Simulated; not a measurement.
A set of 12 reactions (isomerisation), with CCSD(T)/CBS values in kJ/mol:

```
                                                reaction      ΔE
 `[CH3][GeH]1[SiH2][B]1F` → `[F][Ge]1([SiH3])[BH][CH2]1`    21.5
                           `CCBC[SiH3]` → `B[Si](C)(C)C`     6.6
`[CH2]1[SiH2][SiH2][GeH2]1` → `[CH3][GeH]1[SiH2][SiH2]1`    52.0
         `[CH3][GaH][O][InH2]` → `[CH3][In]([OH])[GaH2]`    20.1
                            `CC(C)(C)C=O` → `CC1(C)COC1`    95.3
                  `OC1([SiH3])N=C1F` → `O[SiH]1C=C(F)N1`  -364.1
                   `C1CCCCCC1` → `C[C@@H]1CC[C@@H](C)C1`   -11.6
                 `CC[O][GaH][F]` → `C[CH2][Ga]([OH])[F]`   -73.4
                          `CC(S)[SiH2]F` → `CC[SiH](F)S`  -112.0
              `O[SiH2][S][GeH3]` → `[SiH3][O][GeH2][SH]`    26.1
                          `CO/C=C/[SiH3]` → `CC(C)[Si]O`  -130.3
                               `CC1=CSC1` → `C/C=C1\CS1`    25.5
```

Calculated with an electronic-structure code (gas phase, PBE0-D4/def2-TZVP geometries, no zero-point term in ΔE). CCSD(T)/CBS adds triple-zeta CCSD(T) − MP2 to the extrapolated MP2 energy (def2 sets, frozen cores). Double bonds are as drawn, so ΔE can hold a change between cis and trans. DFT in def2-TZVPP. B3LYP here is the variant with VWN-RPA as its local correlation; programs differ in this. def2 core potentials past Kr. For Ga, Ge, In outer-core shells are correlated without core-valence functions, which leaves a few kJ/mol of doubt a bond. Scalar relativity is left out up to krypton. One conformer a species, not always the lowest.

Problem. Give the mean, mean absolute and largest difference (level minus CCSD(T)/CBS, kJ/mol) for: r2SCAN-D4, PBE0-D4, ωB97X-V, ωB97M-V, B2PLYP, r2SCAN, PBE0, B3LYP, MP2/def2-TZVPP, SCS-MP2/def2-TZVPP, CCSD/def2-TZVPP, CCSD(T)/def2-TZVPP, HF/CBS(def2), CCSD/CBS(def2). (Estimate.)

Solution. The program gave:
```
             level  mean  mean absolute  largest
         r2SCAN-D4   1.6            5.8     20.5
           PBE0-D4   0.8            6.2    -11.7
           ωB97X-V   3.0            5.7     13.9
           ωB97M-V   0.4            2.9      9.8
            B2PLYP   1.2            5.7     12.8
            r2SCAN   1.5            6.0     21.1
              PBE0   0.4            7.3    -12.0
             B3LYP   0.8            8.4     19.5
    MP2/def2-TZVPP   0.2            2.6      6.0
SCS-MP2/def2-TZVPP   2.0            6.1    -10.8
   CCSD/def2-TZVPP   1.0            3.3     -8.8
CCSD(T)/def2-TZVPP   2.0            3.7     10.3
      HF/CBS(def2)   3.1           12.2     36.3
    CCSD/CBS(def2)  -1.0            1.7     -6.9
```

The largest T1 diagnostic in the set is 0.016, for `[CH3][GaH][O][InH2]` (customary mark 0.02).

CCSD(T)/CBS is a level of theory with its own doubt, and the functionals carry their triple-zeta basis error, so these figures describe this set and don't rank the functionals.

Wall-clock times of runs on species here (10 to 21 atoms): PBE0-D4/def2-TZVPP single point (24 runs), 1.1 to 8.5 s each on 2 to 4 threads, plus one NVIDIA H100 GPU for 4 of the runs; wB97X-V/def2-TZVPP single point (24 runs), 2.6 to 13 s each on 2 to 4 threads, plus one NVIDIA H100 GPU for 4 of the runs; PBE0-D4/def2-TZVP relaxation (24 runs), 11 s to 4.5 min each on 2 to 4 threads, plus one NVIDIA H100 GPU for 5 of the runs; CCSD(T)/def2-TZVPP single point (24 runs), 3.7 s to 23 min each on 2 to 4 threads, plus one NVIDIA H100 GPU for 5 of the runs. They ran on various AMD EPYC, Arm Neoverse and Intel Xeon processors. The hosts and some GPUs were shared with other jobs. The program was a development build.
